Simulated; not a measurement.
Geometry optimisation, UHF/def2-SVP.

input.yaml

```yaml
crystal:
  periodic: [false, false, false]
  atoms:
    - { symbol: W, position_ang: [0.089282, -0.077338, -0.230146] }
    - { symbol: H, position_ang: [-0.245363, -0.001471, 1.425915] }
    - { symbol: F, position_ang: [1.765886, -0.302436, -0.960279] }
    - { symbol: F, position_ang: [0.728067, 1.542985, 0.369494] }
    - { symbol: F, position_ang: [-1.672306, -0.608542, -0.27789] }
    - { symbol: Cl, position_ang: [0.446741, -2.252737, 0.456271] }
    - { symbol: F, position_ang: [-0.496915, 0.906553, -1.688747] }
    - { symbol: O, position_ang: [-0.244824, -0.128686, 3.636085] }
    - { symbol: H, position_ang: [-0.884968, -0.419427, 4.286397] }
magnetization:
  spin_polarized: true
  initial_magnetization: 1
basis:
  gaussian: { orbitals: def2-SVP }
hamiltonian:
  xc: hf
relax:
  f_tol: 0.03
  max_steps: 50
output:
  orbitals: {}
```

Launched with:

```bash
$ dft run input.yaml --threads 4 --pin off --max-ram 5120MiB --backend cpu --events-out ev --progress --plain --runs-dir out
```

Q: Where does it end, and by what steps?

A: The run ended unconverged. The force dipped under the threshold on the way, but the program's further checks kept it going. After 49 steps the energy has fallen by 0.260 eV; H9 moved furthest, 1.78 Å.

| step | energy less start (eV) | largest force component (eV/Å) | accepted |
| --- | --- | --- | --- |
| 0 | 0.0000 | 0.857 | yes |
| 2 | -0.0280 | 0.255 | yes |
| 4 | -0.0301 | 0.133 | yes |
| 6 | -0.0315 | 0.093 | yes |
| 8 | -0.0289 | 0.440 | no |
| 10 | -0.0325 | 0.250 | no |
| 12 | -0.0349 | 0.092 | yes |
| 14 | -0.0360 | 0.054 | yes |
| 16 | -0.0381 | 0.111 | yes |
| 18 | -0.0407 | 0.123 | yes |
| 20 | -0.0305 | 0.998 | no |
| 22 | -0.0443 | 0.283 | yes |
| 24 | -0.0474 | 0.113 | yes |
| 26 | -0.0507 | 0.223 | yes |
| 28 | -0.0560 | 0.175 | yes |
| 30 | -0.0592 | 0.184 | yes |
| 32 | -0.0549 | 0.737 | no |
| 34 | -0.0617 | 0.417 | no |
| 36 | -0.0656 | 0.059 | yes |
| 38 | -0.0677 | 0.160 | yes |
| 40 | -0.0725 | 0.156 | yes |
| 42 | -0.0736 | 0.728 | no |
| 44 | -0.0920 | 0.090 | yes |
| 46 | -0.1209 | 0.586 | yes |
| 48 | -0.1895 | 0.935 | yes |
| 49 | -0.2601 | 0.592 | yes |

```xyz
9
Properties=species:S:1:pos:R:3
W 0.218 -0.255 0.198
H 0.993 -0.571 1.622
F 0.944 0.044 -1.475
F 1.024 1.321 0.674
F -1.095 -1.377 0.860
Cl 1.365 -2.264 -0.091
F -1.278 0.765 -0.229
O -0.957 0.762 2.593
H -1.728 0.234 2.864
```

Run time: 3.5 min on 4 threads of Arm Neoverse V1, on a shared host, peak memory 0.49 GiB.
